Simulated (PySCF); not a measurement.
Ionisation energy of Bh⁶⁷⁺ by level of theory

Bh⁶⁷⁺ [Kr] 4d4 (5D) → Bh⁶⁸⁺ [Kr] 4d3 (4F), as a difference of total energies. Computed with PySCF 2.14 in an uncontracted even-tempered set (17 s from 12 bohr⁻², ratio 2.5; 14 p from 15 bohr⁻², ratio 2.5; 8 d from 15 bohr⁻², ratio 2.5; 4 f from 64 bohr⁻², ratio 2.7; 3 g from 97 bohr⁻², ratio 2.7), with scalar relativity by spin-free X2C-1e. Correlated levels: outer shells: [Ar] 3d10 frozen; virtual orbitals above 40 to 60 times the deepest correlated orbital energy dropped. The calculations carry no spin-orbit coupling.

| method | ionisation energy (eV) |
| --- | --- |
| UHF | 4820.8 |
| MP2 (outer shells) | 4820.8 |
| SCS-MP2 (outer shells) | 4820.5 |
| CCSD (outer shells) | 4820.7 |
| CCSD(T) (outer shells) | 4820.7 |

Spin-orbit coupling is strong in these open shells (close to jj coupling). The scalar numbers leave it out and a first-order estimate fails, so it can dominate the gap to the real levels.

Breit and QED terms and the two-electron picture change are absent.

For comparison: 4890 ± 40 eV (theoretical estimate listed by NIST; NIST Atomic Spectra Database, ionization energies).
